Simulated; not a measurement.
Cu(NCMe)(OH) (C₂H₄CuNO). The state is a singlet with charge 0. Geometry r2SCAN-D4/def2-SVP.

```xyz
9

Cu    0.622   -2.059    0.331
N     0.060   -0.378    0.111
C    -0.301    0.722   -0.039
C    -0.748    2.085   -0.225
H    -1.503    2.343    0.534
H    -1.197    2.211   -1.223
H     0.098    2.783   -0.129
O     1.117   -3.729    0.608
H     1.853   -3.977    0.033
```

B3LYP takes the VWN-RPA correlation.

**Question.** Estimate the orbital energies around the gap (eV) with LDA (SPW92)/def2-TZVP, r2SCAN-D4/def2-TZVPD, B3LYP-D4/def2-TZVP, PBE0-D4/def2-TZVPD, ωB97X-V/def2-TZVP.

**Answer.** 
```json
{"orbital": "HOMO−13", "LDA (SPW92)/def2-TZVP": "-13.95", "r2SCAN-D4/def2-TZVPD": "-14.57", "B3LYP-D4/def2-TZVP": "-15.56", "PBE0-D4/def2-TZVPD": "-15.98", "ωB97X-V/def2-TZVP": "-18.71"}
{"orbital": "HOMO−12", "LDA (SPW92)/def2-TZVP": "-12.49", "r2SCAN-D4/def2-TZVPD": "-12.78", "B3LYP-D4/def2-TZVP": "-13.89", "PBE0-D4/def2-TZVPD": "-14.24", "ωB97X-V/def2-TZVP": "-16.88"}
{"orbital": "HOMO−11", "LDA (SPW92)/def2-TZVP": "-12.29", "r2SCAN-D4/def2-TZVPD": "-12.68", "B3LYP-D4/def2-TZVP": "-13.69", "PBE0-D4/def2-TZVPD": "-14.02", "ωB97X-V/def2-TZVP": "-16.76"}
{"orbital": "HOMO−10", "LDA (SPW92)/def2-TZVP": "-12.28", "r2SCAN-D4/def2-TZVPD": "-12.67", "B3LYP-D4/def2-TZVP": "-13.69", "PBE0-D4/def2-TZVPD": "-14.02", "ωB97X-V/def2-TZVP": "-16.76"}
{"orbital": "HOMO−9", "LDA (SPW92)/def2-TZVP": "-9.86", "r2SCAN-D4/def2-TZVPD": "-10.08", "B3LYP-D4/def2-TZVP": "-10.95", "PBE0-D4/def2-TZVPD": "-11.30", "ωB97X-V/def2-TZVP": "-13.85"}
{"orbital": "HOMO−8", "LDA (SPW92)/def2-TZVP": "-9.74", "r2SCAN-D4/def2-TZVPD": "-9.92", "B3LYP-D4/def2-TZVP": "-10.90", "PBE0-D4/def2-TZVPD": "-11.22", "ωB97X-V/def2-TZVP": "-13.81"}
{"orbital": "HOMO−7", "LDA (SPW92)/def2-TZVP": "-9.66", "r2SCAN-D4/def2-TZVPD": "-9.86", "B3LYP-D4/def2-TZVP": "-10.63", "PBE0-D4/def2-TZVPD": "-11.01", "ωB97X-V/def2-TZVP": "-13.33"}
{"orbital": "HOMO−6", "LDA (SPW92)/def2-TZVP": "-7.07", "r2SCAN-D4/def2-TZVPD": "-7.10", "B3LYP-D4/def2-TZVP": "-7.98", "PBE0-D4/def2-TZVPD": "-8.35", "ωB97X-V/def2-TZVP": "-10.66"}
{"orbital": "HOMO−5", "LDA (SPW92)/def2-TZVP": "-6.85", "r2SCAN-D4/def2-TZVPD": "-6.82", "B3LYP-D4/def2-TZVP": "-7.92", "PBE0-D4/def2-TZVPD": "-8.27", "ωB97X-V/def2-TZVP": "-10.62"}
{"orbital": "HOMO−4", "LDA (SPW92)/def2-TZVP": "-6.03", "r2SCAN-D4/def2-TZVPD": "-5.90", "B3LYP-D4/def2-TZVP": "-7.34", "PBE0-D4/def2-TZVPD": "-7.69", "ωB97X-V/def2-TZVP": "-10.06"}
{"orbital": "HOMO−3", "LDA (SPW92)/def2-TZVP": "-6.03", "r2SCAN-D4/def2-TZVPD": "-5.90", "B3LYP-D4/def2-TZVP": "-7.34", "PBE0-D4/def2-TZVPD": "-7.69", "ωB97X-V/def2-TZVP": "-10.06"}
{"orbital": "HOMO−2", "LDA (SPW92)/def2-TZVP": "-5.88", "r2SCAN-D4/def2-TZVPD": "-5.74", "B3LYP-D4/def2-TZVP": "-6.90", "PBE0-D4/def2-TZVPD": "-7.21", "ωB97X-V/def2-TZVP": "-9.48"}
{"orbital": "HOMO−1", "LDA (SPW92)/def2-TZVP": "-5.22", "r2SCAN-D4/def2-TZVPD": "-5.08", "B3LYP-D4/def2-TZVP": "-5.92", "PBE0-D4/def2-TZVPD": "-6.18", "ωB97X-V/def2-TZVP": "-8.44"}
{"orbital": "HOMO", "LDA (SPW92)/def2-TZVP": "-4.73", "r2SCAN-D4/def2-TZVPD": "-4.78", "B3LYP-D4/def2-TZVP": "-5.57", "PBE0-D4/def2-TZVPD": "-5.94", "ωB97X-V/def2-TZVP": "-8.14"}
{"orbital": "LUMO", "LDA (SPW92)/def2-TZVP": "-1.87", "r2SCAN-D4/def2-TZVPD": "-1.52", "B3LYP-D4/def2-TZVP": "-0.98", "PBE0-D4/def2-TZVPD": "-0.85", "ωB97X-V/def2-TZVP": "1.49"}
{"orbital": "LUMO+1", "LDA (SPW92)/def2-TZVP": "-1.82", "r2SCAN-D4/def2-TZVPD": "-1.47", "B3LYP-D4/def2-TZVP": "-0.95", "PBE0-D4/def2-TZVPD": "-0.81", "ωB97X-V/def2-TZVP": "1.52"}
{"orbital": "LUMO+2", "LDA (SPW92)/def2-TZVP": "-0.73", "r2SCAN-D4/def2-TZVPD": "-0.46", "B3LYP-D4/def2-TZVP": "-0.32", "PBE0-D4/def2-TZVPD": "-0.61", "ωB97X-V/def2-TZVP": "1.75"}
{"orbital": "LUMO+3", "LDA (SPW92)/def2-TZVP": "0.10", "r2SCAN-D4/def2-TZVPD": "0.33", "B3LYP-D4/def2-TZVP": "0.75", "PBE0-D4/def2-TZVPD": "0.51", "ωB97X-V/def2-TZVP": "2.83"}
{"orbital": "LUMO+4", "LDA (SPW92)/def2-TZVP": "1.46", "r2SCAN-D4/def2-TZVPD": "0.93", "B3LYP-D4/def2-TZVP": "1.99", "PBE0-D4/def2-TZVPD": "1.01", "ωB97X-V/def2-TZVP": "4.28"}
{"orbital": "LUMO+5", "LDA (SPW92)/def2-TZVP": "1.47", "r2SCAN-D4/def2-TZVPD": "1.01", "B3LYP-D4/def2-TZVP": "2.00", "PBE0-D4/def2-TZVPD": "1.11", "ωB97X-V/def2-TZVP": "4.29"}
```

Cost: 5 timed runs behind this (inputs of 9 atoms) needed 0.65 to 4.1 s of wall time each (median 1.9 s), on 4 threads of Intel Xeon 6975P-C. For example: B3LYP-D4/def2-TZVP single point, 1.4 s; PBE0-D4/def2-TZVPD single point, 1.9 s; r2SCAN-D4/def2-TZVPD single point, 2.3 s; wB97X-V/def2-TZVP single point, 4.1 s. Launch command: `dft run in.yaml --threads 4 --pin off --events-out ev --progress --plain --max-ram 3916MiB`. This isn't a like-for-like benchmark. The hosts were shared, and the program was a development build.
